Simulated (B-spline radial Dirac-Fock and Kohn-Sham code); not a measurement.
# X-ray scattering factor of Np²⁷⁺

System: the Np²⁷⁺ ion, configuration 1s2 2s2 2p6 3s2 3p6 3d10 4s2 4p6 4d10 4f14 5s2 5p4.

Calculated with an atomic code on a B-spline grid, using relativistic Hartree-Fock (Dirac-Fock) wave functions, averaged over the configuration. f₀ is the Fourier transform of the spherical electron density, S the Waller-Hartree incoherent function, and s = sin θ/λ. The electron scattering factor follows from the Mott-Bethe formula f_e = 0.023934 Å⁻¹·(Z − f₀)/s².

```
s (Å⁻¹)      f₀       S  f_e (Å)
      0  66.000   0.000        –
   0.05  65.862   0.120  259.804
    0.1  65.453   0.473   65.931
   0.15  64.781   1.042   30.017
    0.2  63.863   1.802   17.434
   0.25  62.720   2.720   11.596
    0.3  61.375   3.761    8.410
   0.35  59.859   4.892    6.475
    0.4  58.199   6.082    5.206
   0.45  56.428   7.306    4.323
    0.5  54.574   8.542    3.679
    0.6  50.733  11.001    2.810
    0.7  46.873  13.388    2.253
    0.8  43.142  15.669    1.865
    0.9  39.638  17.828    1.577
      1  36.410  19.857    1.354
    1.1  33.476  21.757    1.177
    1.2  30.830  23.538    1.033
    1.4  26.341  26.802    0.814
    1.6  22.788  29.764    0.656
    1.8  20.023  32.503    0.539
      2  17.908  35.068    0.449
    2.5  14.536  40.777    0.300
      3  12.418  45.303    0.214
    3.5  10.594  48.671    0.161
      4   8.925  51.204    0.126
      5   6.478  54.851    0.083
      6   5.215  57.399    0.058
```

f₀ starts at the number of electrons, 66, and has fallen to half at s ≈ 1.12 Å⁻¹. The sum of ⟨r²⟩ over the electrons is 7.482 bohr². For an ion f_e diverges as s goes to zero, because of the net charge.
